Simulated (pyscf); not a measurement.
## Hydrogen shift: `[O]=[Hf]([OH])[OH]` → `[O]=[Hf]([OH])[OH]`

Gas phase, singlet surface, charge 0. Bonds broken: O3–H5. Bonds formed: O1–H5. Optimised with ωB97X-D3(BJ)/def2-SVP in PySCF.

Transition state (Å):

```xyz
6

O      0.8233    -0.6405     1.1297
Hf    -0.9959    -0.3764     0.8729
O     -0.8953    -2.1275     0.2662
O     -1.5675     1.0067    -0.3889
H      0.2904    -1.7331     0.6526
H     -1.5277     1.5072    -1.2040
```

One imaginary mode, 1845i cm⁻¹; descent along it reached the two sides named.

| bond | change | reactant side (Å) | saddle | product side |
|---|---|---|---|---|
| O3–H5 | breaks | 0.959 | 1.308 | 3.5 |
| O1–H5 | forms | 3.6 | 1.306 | 0.959 |

Electronic energies relative to the reactant's lowest minimum found (eV):

```
level                   barrier  reaction energy  reverse barrier
----------------------  -------  ---------------  ---------------
ωB97X-D3(BJ)/def2-TZVP     1.90             0.00             1.90
PBE/def2-TZVP              1.49             0.00             1.49
r²SCAN/def2-TZVP           1.64             0.00             1.64
B3LYP-D3(BJ)/def2-TZVP     1.81             0.00             1.81
PBE0-D3(BJ)/def2-TZVP      1.72             0.00             1.72
M06-2X/def2-TZVP           1.87             0.00             1.87
ωB97M-D3(BJ)/def2-TZVP     1.89             0.00             1.89
```

With ωB97M-D3(BJ)/def2-TZVP energies and thermal terms (ideal gas, 1 atm, RRHO with modes under 100 cm⁻¹ raised to 100, one conformer, R ln 2 for chiral ones without a mode under 150 cm⁻¹), in eV:

```
T (K)   ΔH‡   ΔG‡    ΔH    ΔG
-----  ----  ----  ----  ----
298    1.79  1.83  0.00  0.00
600    1.75  1.89  0.00  0.00
900    1.73  1.97  0.00  0.00
1200   1.71  2.05  0.00  0.00
```

At the saddle there is also a short H–Hf contact that neither side keeps: the hydrogen passes close to the metal as it moves between the two oxygens bound to it, in a four-membered ring. One saddle was located; it need not be the lowest between these sides. Elements past Kr carry the def2 core potentials, without spin-orbit coupling.
